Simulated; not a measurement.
Ideal-gas functions of CH$_{4}$FISn (`[CH3][SnH]([F])[I]`) at 800 K and 1 bar, from a frequency run at PBE0-D4/def2-TZVP.

Molar mass 280.66 g/mol, point group C1 (symmetry number 1), electronic degeneracy 1, moments of inertia 121.791, 600.308, 659.314 u Å². Harmonic wavenumbers (cm⁻¹, unscaled): 67, 102, 126, 150, 212, 527, 549, 563, 616, 778, 790, 1226, 1444, 1447, 1960, 3074, 3176, 3182.

Use S(trans) = R[1.5 ln M + 2.5 ln T − 1.1517]; rotational temperatures θ = 24.2544 K / I; S(rot) = R[ln(√π/σ · √(T³/θAθBθC)) + 1.5]; for each mode x = 1.438777 ν̃/T, S = R[x/(eˣ − 1) − ln(1 − e⁻ˣ)] and H = RT x/(eˣ − 1); 1 cm⁻¹ = 0.0119627 kJ/mol; R = 8.31446 J/(mol·K).

Question: By hand: the entropy, in J/(mol·K).

Answer: Translation 199.7. Rotation: θ = 0.1991, 0.0404, 0.0368 K, giving 134.4. Vibration, mode by mode: 25.91, 22.43, 20.68, 19.23, 16.38, 9.06, 8.75, 8.56, 7.88, 6.17, 6.06, 3.24, 2.38, 2.37, 1.14, 0.22, 0.19, 0.18, in all 160.8. Electronic 0.0. Sum 494.9 J/(mol·K).

Question: By hand: H − E and G − E in kJ/mol, counted from the electronic energy.

Answer: Zero-point energy ½ × 19989 × 0.0119627 = 119.6; thermal vibration 56.6; translation, rotation and pV give 4 RT = 26.6. H − E = 202.8 kJ/mol, and G − E = 202.8 − 800 × 494.9/1000 = -193.1 kJ/mol.

Vibration gives 32 % of the entropy, 69.0 J/(mol·K) of it from the modes under 150 cm⁻¹: soft modes count most, and the harmonic formula is weakest for them. The sum counts one conformer and one mirror image; others add a mixing term.

Wall times of runs on this molecule (8 atoms): PBE0-D4/def2-TZVP relaxation, 16 s; PBE0-D4/def2-TZVP vibrational analysis, 81 s. They ran on 4 threads of Intel Xeon Platinum 8488C. The hosts were shared, so the times are rough. The program was a development build.
